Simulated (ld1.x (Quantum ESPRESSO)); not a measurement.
**Building the TM potential for Cu (Z = 29) (PBE, scalar-relativistic).**

The input file (ld1.x (Quantum ESPRESSO) 7.5):

```
&input
   title='Cu', zed=29., rel=1, dft='PBE', iswitch=3,
   config='[Ar] 3d10 4s0.5 4p0.5 4f-2',
   nld=4, rlderiv=1.50, eminld=-11.0, emaxld=5.0, deld=0.04
 /
 &inputp
   pseudotype=2, tm=.true., lloc=0,
   nlcc=.true., new_core_ps=.true., rcore=0.85,
   file_pseudopw='Cu.UPF', file_wfcaegen='ae.wfc', file_wfcncgen='nc.wfc', file_beta='beta', file_chi='chi'
 /
4
3P  2  1   6.00   0.00  1.05  1.05  0.0
3D  3  2  10.00   0.00  1.35  1.35  0.0
4F  4  3  -2.00   0.15  1.30  1.30  0.0
3S  1  0   2.00   0.00  1.05  1.05  0.0
 &test
   configts(1)='3s2 3p6 3d10 4s0.5 4p0.5'
 /
```

Command:

```bash
ld1.x < Cu.in > Cu.out
```

The program printed (shortened: banner, matrices, multipoles, cross overlaps and the repeated all-electron block are left out):

```
Program LD1 v.7.5
     --------------------------- All-electron run ----------------------------

     Cu
     scalar relativistic calculation

     atomic number is 29.00
     dft =PBE   lsd =0 sic =0 latt =0  beta=0.20 tr2=1.0E-14
     Exchange-correlation= PBE
                           (   1   4   3   4   0   0   0)
     mesh =1199 r(mesh) = 100.25372 a.u. xmin = -7.00 dx = 0.01250
     1 Ry =  13.60569312 eV, c = 137.03599908

     n l     nl                  e(Ry)          e(Ha)          e(eV)
     1 0     1S 1( 2.00)      -650.6330      -325.3165     -8852.3132
     2 0     2S 1( 2.00)       -78.1687       -39.0844     -1063.5396
     2 1     2P 1( 6.00)       -67.4753       -33.7376      -918.0480
     3 0     3S 1( 2.00)        -8.5146        -4.2573      -115.8477
     3 1     3P 1( 6.00)        -5.3872        -2.6936       -73.2968
     3 2     3D 1(10.00)        -0.4542        -0.2271        -6.1794
     4 0     4S 1( 0.50)        -0.3981        -0.1991        -5.4169
     4 1     4P 1( 0.50)        -0.0934        -0.0467        -1.2705

     final scf error:  1.9E-15 reached in  34 iterations

     Etot =   -3309.553861 Ry,   -1654.776931 Ha,  -45028.774209 eV

     Ekin =    3358.784683 Ry,    1679.392342 Ha,   45698.593666 eV
     Encl =   -7966.690481 Ry,   -3983.345240 Ha, -108392.345887 eV
     Eh   =    1433.363959 Ry,     716.681979 Ha,   19501.910155 eV
     Exc  =    -135.012022 Ry,     -67.506011 Ha,   -1836.932143 eV

     normalization and overlap integrals

     s(1S/1S) =  1.000000  <r> =   0.0521  <r2> =    0.0037  r(max) =   0.0341
     s(2S/2S) =  1.000000  <r> =   0.2352  <r2> =    0.0653  r(max) =   0.1960
     s(2P/2P) =  1.000000  <r> =   0.2064  <r2> =    0.0523  r(max) =   0.1585
     s(3S/3S) =  1.000000  <r> =   0.7121  <r2> =    0.5867  r(max) =   0.6112
     s(3P/3P) =  1.000000  <r> =   0.7497  <r2> =    0.6656  r(max) =   0.6189
     s(3D/3D) =  1.000000  <r> =   1.0377  <r2> =    1.5299  r(max) =   0.6036
     s(4S/4S) =  1.000000  <r> =   2.8660  <r2> =    9.6992  r(max) =   2.2428
     s(4P/4P) =  1.000000  <r> =   4.8825  <r2> =   29.4740  r(max) =   3.4736

     ------------------------ End of All-electron run ------------------------

     --------------------- Generating NC pseudopotential ---------------------

      Generating local pot.: lloc=0, matching radius rcloc =   1.0500

      Computing core charge for nlcc:

       r > 0.86 : true rho core
      Core charge pseudized with two Bessel functions
      Integrated core pseudo-charge :   1.14

      Wfc   3P  rcut= 1.059  Using Troullier-Martins method

      Wfc   3D  rcut= 1.360  Using Troullier-Martins method

      Wfc   4F  rcut= 1.294  Using Troullier-Martins method

     ------------------- End of pseudopotential generation -------------------

     Computing logarithmic derivative in   1.49402
     Computing logarithmic derivative in   1.49402
     Computing the partial wave expansion
       no projector for channel:   0
     R is outside the sphere for l=    1 j= 0.00
     R is outside the sphere for l=    2 j= 0.00
     R is outside the sphere for l=    3 j= 0.00

     ---------------------- Testing the pseudopotential ----------------------

     Cu
     scalar relativistic calculation

     atomic number is 29.00   valence charge is 19.00
     dft =PBE   lsd =0 sic =0 latt =0  beta=0.20 tr2=1.0E-14
     mesh =1199 r(mesh) = 100.25372 xmin = -7.00 dx = 0.01250

     n l     nl             e AE (Ry)        e PS (Ry)    De AE-PS (Ry)
     1 0     3S   1( 2.00)       -8.51465       -8.51465        0.00001
     2 1     3P   1( 6.00)       -5.38721       -5.38725        0.00003
     3 2     3D   1(10.00)       -0.45418       -0.45418        0.00000
     2 0     4S   1( 0.50)       -0.39813       -0.43720        0.03907  !
     3 1     4P   1( 0.50)       -0.09338       -0.09657        0.00319

     eps = 1.0E-14  iter = 21

     Etot =   -3309.553861 Ry,   -1654.776931 Ha,  -45028.774209 eV
     Etotps =  -387.903939 Ry,    -193.951970 Ha,   -5277.701962 eV

     Ekin =     210.953535 Ry,     105.476767 Ha,    2870.169060 eV
     Encl =    -833.866390 Ry,    -416.933195 Ha,  -11345.330203 eV
     Ehrt =     344.354563 Ry,     172.177282 Ha,    4685.182510 eV
     Ecxc =     -38.114413 Ry,     -19.057207 Ha,    -518.573012 eV
     (Ecc =      -0.381427 Ry,      -0.190713 Ha,      -5.189574 eV)
     Epseu=     -71.231234 Ry,     -35.615617 Ha,    -969.150317 eV

     ---------------------- End of pseudopotential test ----------------------
```

The potential misses its own reference levels by up to 0.5 eV. ld1.x takes every shell without a wave as core, so the model core holds the 4p, 4s electrons as well and exchange and correlation see them twice. This cancels in the reference configuration, but the file is broken for other ones, and its errors say nothing about a proper core correction.

Generation and configuration tests took about 3.5 s on one core of a shared server CPU.
